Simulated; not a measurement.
Species: the silicon ion Si13+. Configuration: 1s1 (the NIST ground configuration). Calculated with a radial shooting solver on a logarithmic mesh with Libxc functionals: non-relativistic Kohn-Sham, AM05, spin-polarised, spherical densities, point nucleus; open shells are filled with parallel spins first.

Unscreened Slater integrals over Kohn-Sham orbitals (cm^-1). They are taken over the spin-up orbitals. Empty in this configuration: 2p.

\begin{tabular}{lr}
integral & value \\ \hline
F0(1s,1s) & 1914400 \\
F0(1s,2p) & 725240 \\
G1(1s,2p) & 147230 \\
F0(2p,2p) & 540360 \\
F2(2p,2p) & 260510 \\
\end{tabular}

Cost: the calculation behind this needed 0.03 s of wall time on one thread (processor not recorded).
